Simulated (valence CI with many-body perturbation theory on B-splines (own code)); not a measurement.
# Rg104+: calculated level list

Level of theory: valence CI with perturbative core correlation (CI+MBPT): five valence electrons over a frozen Dirac-Fock core [He], radial functions for each j: 9 s, 9 p, 8 d, 6 f, 3 g, 1 h, with the one-electron correlation potential Σ1, the two-electron term Σ2, the three-electron term Σ3, Breit, model QED; selected CI, second order for the rest (own B-spline code, finite nucleus).

The last digits are not significant, and no measured levels were compared; by estimate large intervals hold to a few tenths of a per cent, small ones and those within an open d or f shell to about a per cent. Among the levels kept, up to 1800 cm⁻¹ of a level comes from second order outside the variational space, and about a tenth of that is noise between levels of different J, which matters for small intervals. The start configuration was taken from a lighter ion of the sequence.

Levels 46 to 75 of 75, with energies above the lowest level, (2s^2 2p1/2^2 2p3/2) J=3/2. "Leading %" is the weight of the configuration and term that name the level; weights of strongly mixed levels are sums over their largest components and can fall short. In the jj column 3d3/2^4 stands for four electrons in 3d with j = 3/2.

```
No.  Configuration  Term    J  E (Ry)  Leading %                      Leading jj      g
 46     2s2 2p2 3p   4S°  3/2  2405.8         36  2s^2 2p1/2 2p3/2 3p3/2 (100 %)  1.414
 47     2s2 2p2 3p   2D°  5/2  2406.1         68  2s^2 2p1/2 2p3/2 3p3/2 (100 %)  1.124
 48         2s 2p4    4P  1/2  2406.9         43              2s 2p3/2^4 (100 %)  1.853
 49     2s2 2p2 3p   2P°  1/2  2409.7         87  2s^2 2p1/2 2p3/2 3p3/2 (100 %)  0.524
 50     2s2 2p2 5s    4P  1/2  2413.6         45         2s^2 2p1/2^2 5s (100 %)  1.984
 51     2s2 2p2 3d    4F  5/2  2414.0         47  2s^2 2p1/2 2p3/2 3d3/2 (100 %)  0.905
 52     2s2 2p2 3d    4F  3/2  2414.4         43  2s^2 2p1/2 2p3/2 3d3/2 (100 %)  0.913
 53     2s2 2p2 3d    2G  7/2  2414.9         59  2s^2 2p1/2 2p3/2 3d3/2 (100 %)  0.942
 54     2s2 2p2 3d    4D  1/2  2415.6         73  2s^2 2p1/2 2p3/2 3d3/2 (100 %)  0.373
 55     2s2 2p2 5p   2P°  1/2  2416.2         48      2s^2 2p1/2^2 5p1/2 (100 %)  0.647
 56     2s2 2p2 3d    2D  5/2  2416.4         39  2s^2 2p1/2 2p3/2 3d3/2 (100 %)  1.080
 57     2s2 2p2 3d    2D  3/2  2416.8         48  2s^2 2p1/2 2p3/2 3d3/2 (100 %)  1.032
 58     2s2 2p2 3d    2P  1/2  2418.3         40  2s^2 2p1/2 2p3/2 3d3/2 (100 %)  1.330
 59      2s 2p3 3p    4D  7/2  2442.4         51  2s 2p1/2^2 2p3/2 3p3/2 (100 %)  1.361
 60      2s 2p3 3p    2P  3/2  2444.2         33  2s 2p1/2^2 2p3/2 3p3/2 (100 %)  1.430
 61      2s 2p3 3p    4P  5/2  2446.5         39  2s 2p1/2^2 2p3/2 3p3/2 (100 %)  1.355
 62      2s 2p3 3p    2P  1/2  2447.5         42  2s 2p1/2^2 2p3/2 3p3/2 (100 %)  1.276
 63      2s 2p3 3d   4D°  5/2  2455.1         29  2s 2p1/2^2 2p3/2 3d3/2 (100 %)  1.173
 64      2s 2p3 3d   2F°  7/2  2455.7         30  2s 2p1/2^2 2p3/2 3d3/2 (100 %)  1.138
 65      2s 2p3 3p    2D  5/2  2455.7         35   2s 2p1/2^2 2p3/2 3p3/2 (98 %)  1.225
 66      2s 2p3 3d   4D°  3/2  2456.0         30  2s 2p1/2^2 2p3/2 3d3/2 (100 %)  1.265
 67            2p5   2P°  1/2  2456.2        100           2p1/2 2p3/2^4 (100 %)  0.528
 68      2s 2p3 3d   4P°  1/2  2457.2         46  2s 2p1/2^2 2p3/2 3d3/2 (100 %)  2.024
 69      2s 2p3 3p    2P  3/2  2458.0         38   2s 2p1/2^2 2p3/2 3p3/2 (93 %)  1.202
 70      2s 2p3 3p    4P  1/2  2458.6         34   2s 2p1/2^2 2p3/2 3p3/2 (97 %)  1.676
 71     2s2 2p2 3d    4D  7/2  2459.4         48  2s^2 2p1/2 2p3/2 3d5/2 (100 %)  1.271
 72     2s2 2p2 3d    2G  9/2  2459.9         66  2s^2 2p1/2 2p3/2 3d5/2 (100 %)  1.123
 73     2s2 2p2 3d    2F  5/2  2461.2         42  2s^2 2p1/2 2p3/2 3d5/2 (100 %)  1.056
 74     2s2 2p2 3d    2P  3/2  2461.3         44   2s^2 2p1/2 2p3/2 3d5/2 (93 %)  1.297
 75     2s2 2p2 3d    4P  5/2  2462.7         42   2s^2 2p1/2 2p3/2 3d5/2 (98 %)  1.273
```

Run time: the run behind this needed 2.4 min of wall time on one thread of Arm Neoverse V2. The host was shared with other jobs.
